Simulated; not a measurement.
`C[SiH](O)[SiH2]O` + `C=C[SiH](Cl)Br` → `C=C[SiH](O)[SiH2]O` + `C[SiH](Cl)Br`  (redistribution)

Program: an electronic-structure code. Geometries: PBE0-D4/def2-TZVP. ΔE: electronic, gas phase. CCSD(T)/CBS adds triple-zeta CCSD(T) − MP2 to the extrapolated MP2 energy (def2 sets, frozen cores). Functionals use def2-TZVPP. For Br outer-core shells are correlated without core-valence functions, which leaves a few kJ/mol of doubt a bond. Scalar relativity is left out up to krypton. Each species was taken in one conformer, which may not be the lowest.

| level | ΔE (kJ/mol) | difference from CCSD(T)/CBS |
| --- | --- | --- |
| PBE-D4 | 2.1 | 1.6 |
| r2SCAN-D4 | 1.9 | 1.4 |
| PBE0-D4 | 1.2 | 0.7 |
| ωB97X-V | 0.8 | 0.3 |
| ωB97M-V | 1.3 | 0.8 |
| PBE0 | 2.0 | 1.5 |
| CCSD(T)/def2-TZVPP | 0.3 | -0.2 |
| SCS-MP2/def2-QZVPP | 0.9 | 0.4 |
| MP2/CBS(def2) | 1.4 | 0.9 |
| CCSD/CBS(def2) | 0.3 | -0.2 |
| CCSD(T)/CBS | 0.5 | 0 |

Largest T1 diagnostic among the species: 0.012.

CCSD(T)/CBS has its own doubt, a few kJ/mol and more with outer-core shells, so smaller differences from it don't rank the levels.

Wall times of runs on species here: CCSD(T)/def2-TZVPP single point (4 runs), 4.6 s to 4.4 min each. They ran on 2 to 4 threads of various AMD EPYC, Arm Neoverse and Intel Xeon processors, plus one NVIDIA H100 GPU for one of the runs. Shared hosts and GPUs; development build.
